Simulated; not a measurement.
Values are calculated unless marked as measured or tabulated.
The thorium ion Th2+, configuration [Rn] 5f1 6d1 (the NIST ground configuration).

Level of theory: Dirac Kohn-Sham, OLYP, spin-unpolarised, spherical densities, finite nucleus; open shells are shared between the two j in proportion to 2j + 1; Fermi nuclear charge, rms radius 5.7848 fm (a radial shooting solver on a logarithmic mesh with Libxc functionals).

Energy parts (eV):
total: -721921.16
kinetic: 872910.90
electron-nucleus: -1851738.56
Hartree: 269645.10
exchange-correlation: -12738.60

Orbitals (lengths in bohr, moments of r in powers of bohr; r(90%) holds 90 % of the orbital's charge):
1s1/2: occ. 2; eigenvalue (eV) -109663.9; <r> 0.01411; <r^2> 0.0002788; r(90%) 0.0261; <r^4> 2.206e-07
2s1/2: occ. 2; eigenvalue (eV) -20331.61; <r> 0.05848; <r^2> 0.004121; r(90%) 0.0924; <r^4> 0.00003025
2p1/2: occ. 2; eigenvalue (eV) -19610.35; <r> 0.04746; <r^2> 0.002849; r(90%) 0.0801; <r^4> 0.00001738
2p3/2: occ. 4; eigenvalue (eV) -16178.64; <r> 0.05741; <r^2> 0.004016; r(90%) 0.0933; <r^4> 0.00003170
3s1/2: occ. 2; eigenvalue (eV) -5102.923; <r> 0.1521; <r^2> 0.02664; r(90%) 0.224; <r^4> 0.001077
3p1/2: occ. 2; eigenvalue (eV) -4771.242; <r> 0.1430; <r^2> 0.02396; r(90%) 0.216; <r^4> 0.0009159
3p3/2: occ. 4; eigenvalue (eV) -3985.036; <r> 0.1610; <r^2> 0.03012; r(90%) 0.241; <r^4> 0.001420
3d3/2: occ. 4; eigenvalue (eV) -3449.215; <r> 0.1389; <r^2> 0.02266; r(90%) 0.216; <r^4> 0.0009040
3d5/2: occ. 6; eigenvalue (eV) -3287.637; <r> 0.1443; <r^2> 0.02430; r(90%) 0.223; <r^4> 0.001026
4s1/2: occ. 2; eigenvalue (eV) -1289.335; <r> 0.3316; <r^2> 0.1242; r(90%) 0.475; <r^4> 0.02216
4p1/2: occ. 2; eigenvalue (eV) -1140.192; <r> 0.3302; <r^2> 0.1242; r(90%) 0.479; <r^4> 0.02267
4p3/2: occ. 4; eigenvalue (eV) -937.3466; <r> 0.3662; <r^2> 0.1524; r(90%) 0.529; <r^4> 0.03393
4d3/2: occ. 4; eigenvalue (eV) -696.7803; <r> 0.3640; <r^2> 0.1528; r(90%) 0.540; <r^4> 0.03616
4d5/2: occ. 6; eigenvalue (eV) -659.1987; <r> 0.3750; <r^2> 0.1619; r(90%) 0.555; <r^4> 0.04049
4f5/2: occ. 6; eigenvalue (eV) -343.2638; <r> 0.3671; <r^2> 0.1584; r(90%) 0.571; <r^4> 0.04542
4f7/2: occ. 8; eigenvalue (eV) -333.6677; <r> 0.3726; <r^2> 0.1631; r(90%) 0.579; <r^4> 0.04803
5s1/2: occ. 2; eigenvalue (eV) -290.5822; <r> 0.6981; <r^2> 0.5449; r(90%) 0.986; <r^4> 0.4175
5p1/2: occ. 2; eigenvalue (eV) -233.6495; <r> 0.7285; <r^2> 0.5961; r(90%) 1.04; <r^4> 0.5090
5p3/2: occ. 4; eigenvalue (eV) -187.1467; <r> 0.8079; <r^2> 0.7328; r(90%) 1.15; <r^4> 0.7703
5d3/2: occ. 4; eigenvalue (eV) -103.6106; <r> 0.9150; <r^2> 0.9518; r(90%) 1.34; <r^4> 1.379
5d5/2: occ. 6; eigenvalue (eV) -96.7856; <r> 0.9439; <r^2> 1.013; r(90%) 1.38; <r^4> 1.565
6s1/2: occ. 2; eigenvalue (eV) -55.7387; <r> 1.551; <r^2> 2.685; r(90%) 2.20; <r^4> 10.30
6p1/2: occ. 2; eigenvalue (eV) -39.6045; <r> 1.734; <r^2> 3.372; r(90%) 2.49; <r^4> 16.70
6p3/2: occ. 4; eigenvalue (eV) -32.0086; <r> 1.953; <r^2> 4.280; r(90%) 2.80; <r^4> 27.05
7s1/2: occ. 0; eigenvalue (eV) -14.1443; <r> 3.769; <r^2> 15.82; r(90%) 5.37; <r^4> 356.5
5f5/2: occ. 0.428571; eigenvalue (eV) -14.0196; <r> 1.617; <r^2> 3.250; r(90%) 2.64; <r^4> 23.76
6d3/2: occ. 0.4; eigenvalue (eV) -13.8987; <r> 2.833; <r^2> 9.225; r(90%) 4.27; <r^4> 139.6
5f7/2: occ. 0.571429; eigenvalue (eV) -13.4044; <r> 1.664; <r^2> 3.452; r(90%) 2.73; <r^4> 27.13
6d5/2: occ. 0.6; eigenvalue (eV) -13.2957; <r> 2.948; <r^2> 9.985; r(90%) 4.45; <r^4> 163.1
7p1/2: occ. 0; eigenvalue (eV) -10.8014; <r> 4.460; <r^2> 22.07; r(90%) 6.32; <r^4> 685.4
7p3/2: occ. 0; eigenvalue (eV) -9.7897; <r> 4.878; <r^2> 26.29; r(90%) 6.85; <r^4> 956.5

The highest occupied level is 6d5/2 at -13.296 eV. The configuration is held as typed, so some empty levels lie below it. The electron density at the nucleus is 5.219e+06 e/bohr^3. Summed over all electrons, <r^2> = 62.81 bohr^2, which gives a Langevin (diamagnetic) susceptibility term of -49.7 x 10^-6 cm^3/mol. The density falls to 0.001 e/bohr^3 at r = 4.15 bohr.

Cost: the calculation behind this needed 0.31 s of wall time on one thread (processor not recorded).
